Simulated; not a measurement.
Task: Es12+, configuration [Hg] 5f5 6p2. Method: Dirac Kohn-Sham, relativistic LDA (MacDonald-Vosko exchange, VWN5 correlation), spin-unpolarised, spherical densities, finite nucleus; open shells fill j = l - 1/2 first; Fermi nuclear charge, rms radius 5.85 fm (estimated from 0.836 A^(1/3) + 0.57 fm); computed with a radial shooting solver on a logarithmic mesh with Libxc functionals. Some entries of the table are withheld. Estimate them.

orbital  occ.  eigenvalue (hartree)  <1/r> (bohr^-1)
1s1/2       2             -5058.873            139.7
2s1/2       2             -979.2805            35.95
2p1/2       2             -948.5016            35.96
2p3/2       4             -748.0755            24.74
3s1/2       2             -258.9177            12.98
3p1/2       2                   (1)            12.90
3p3/2       4                   (2)            9.911
3d3/2       4             -174.7720            9.824
3d5/2       6             -165.5773            9.267
4s1/2       2             -74.37811            5.579
4p1/2       2             -67.69031              (3)
4p3/2       4             -54.91520              (4)
4d3/2       4             -44.31432            4.279
4d5/2       6             -42.01632            4.082
4f5/2       6             -27.98357            3.847
4f7/2       8             -27.34519            3.773
5s1/2       2             -22.89527            2.549
5p1/2       2             -20.12054            2.443
5p3/2       4             -16.75179            2.055
5d3/2       4             -12.62993            1.858
5d5/2       6             -12.10664            1.784
6s1/2       2              -8.87078            1.200
6p1/2       2                   (5)            1.124
5f5/2       5                   (6)            1.432
5f7/2       0                   (7)            1.408
6p3/2       0                   (8)           0.9863

Result: 
(1) 3p1/2 eigenvalue (hartree): -244.5538
(2) 3p3/2 eigenvalue (hartree): -197.4172
(3) 4p1/2 <1/r> (bohr^-1): 5.476
(4) 4p3/2 <1/r> (bohr^-1): 4.446
(5) 6p1/2 eigenvalue (hartree): -7.86578
(6) 5f5/2 eigenvalue (hartree): -7.37284
(7) 5f7/2 eigenvalue (hartree): -7.27372
(8) 6p3/2 eigenvalue (hartree): -7.00346

Timing: the calculation behind this took 0.2 s of wall time on one thread (processor not recorded).
